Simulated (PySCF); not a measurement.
C₆H₆F₂N (doublet state).
Structure used (GFN2-xTB), in Å, numbered top down from 1:
```xyz
15
C6H6F2N angstrom
C      2.1688   -0.3565   -0.8297
C      1.6118    0.0792    0.4560
F      1.8220    1.4199    0.6747
C      0.1071   -0.1897    0.3630
C     -0.2677   -1.5344    0.5660
N     -0.5592   -2.6291    0.7430
C     -0.7784    0.7629    0.0529
C     -2.2445    0.5292   -0.0893
F     -2.8029    1.4994   -0.8784
H      2.3299   -1.4001   -1.0075
H      2.2384    0.3468   -1.6355
H      2.0367   -0.4556    1.3175
H     -0.4506    1.7831   -0.0899
H     -2.4689   -0.4391   -0.5506
H     -2.7470    0.5919    0.8860
```

The hyperfine couplings belong to this conformer and change with its torsions.

Identity: `[CH2][C@@H](F)/C(C#N)=C/CF` [radical].

Method used: PySCF, UKS B3LYP, pcH-1 on C F H N, non-relativistic, mean-field spin-orbit, GIAO. The structure is a single GFN2-xTB conformer in the gas phase; no vibrational or solvent corrections. A GFN2-xTB geometry isn't a minimum of the functional, and hyperfine couplings can be far from their values at a DFT geometry. No stability test was run, so a lower SCF solution isn't excluded.

Match the computed a_iso(13C) values +92.7, +74.2, -32.5, +7.1, +2.4 MHz with the sites C1; C2; C4; C7; C8.

| site | a_iso (MHz) | ρ(0) (bohr⁻³) | position | distance from C1 (Å) | spin population | largest \|T\| (MHz) |
| --- | --- | --- | --- | --- | --- | --- |
| C1 | +92.7 | +0.0825 | largest spin population | 0.00 | +1.05 | 161.9 |
| C2 | -32.5 | -0.0289 | 1 bond from C1 | 1.47 | -0.06 | 2.8 |
| C4 | +74.2 | +0.0660 | 2 bonds from C1 | 2.39 | 0.00 | 12.2 |
| C7 | +7.1 | +0.0063 | 3 bonds from C1 | 3.27 | +0.08 | 13.6 |
| C8 | +2.4 | +0.0021 | 4 bonds from C1 | 4.56 | 0.00 | 0.7 |

The isotropic 19F couplings are +19.4, +8.3 MHz. Assign them to F3; F9.

```json
{"site": "F3", "a_iso (MHz)": "+19.4", "ρ(0) (bohr⁻³)": "+0.0046", "position": "2 bonds from C1", "distance from C1 (Å)": "2.35", "bound to": "C2", "spin population there": "-0.06", "largest |T| (MHz)": "34.5"}
{"site": "F9", "a_iso (MHz)": "+8.3", "ρ(0) (bohr⁻³)": "+0.0020", "position": "5 bonds from C1", "distance from C1 (Å)": "5.31", "bound to": "C8", "spin population there": "0.00", "largest |T| (MHz)": "10.8"}
```

Match the computed a_iso(1H) values -62.0, +54.4, +8.3, +5.0, -2.7 MHz (means over equivalent nuclei) with the sites H10/H11; H12; H13; H14; H15.

```
   site  a_iso (MHz)  ρ(0) (bohr⁻³)            position  distance from C1 (Å)  bound to  spin population there  largest |T| (MHz)
H10/H11        -62.0        -0.0139   α, 1 bond from C1                  1.07        C1                  +1.05               39.7
    H12        +54.4        +0.0122  β, 2 bonds from C1                  2.15        C2                  -0.06               10.0
    H13         -2.7        -0.0006     4 bonds from C1                  3.46        C7                  +0.08                3.1
    H14         +5.0        +0.0011     5 bonds from C1                  4.65        C8                   0.00                1.9
    H15         +8.3        +0.0018     5 bonds from C1                  5.29        C8                   0.00                1.9
```

ρ(0) is the spin density at the nucleus and T the dipolar tensor; entries for several nuclei are means. Largest spin populations (Mulliken): C1 (+1.05), C7 (+0.08) and C2 (-0.06). No atom but C1 exceeds +0.15. The angles at C1 add up to 359.0°, so it is planar; its axial dipolar tensor and the negative couplings of its protons fit spin in a p orbital normal to that plane.

β density exceeds α density at some nuclei, such as C2 (-0.0289) and H10/H11 (-0.0139), spin density in bohr⁻³. In a single determinant that takes different orbitals for the two spins, that is spin polarisation.

Class means assume fast exchange of nuclei equivalent by connectivity; if that motion is slow, each nucleus keeps its own coupling.

The run took 68 s wall (with the writing of density and orbital grids) on one thread of an Arm Neoverse V2, no GPU (shared host), and the process peaked at 0.97 GiB of memory.
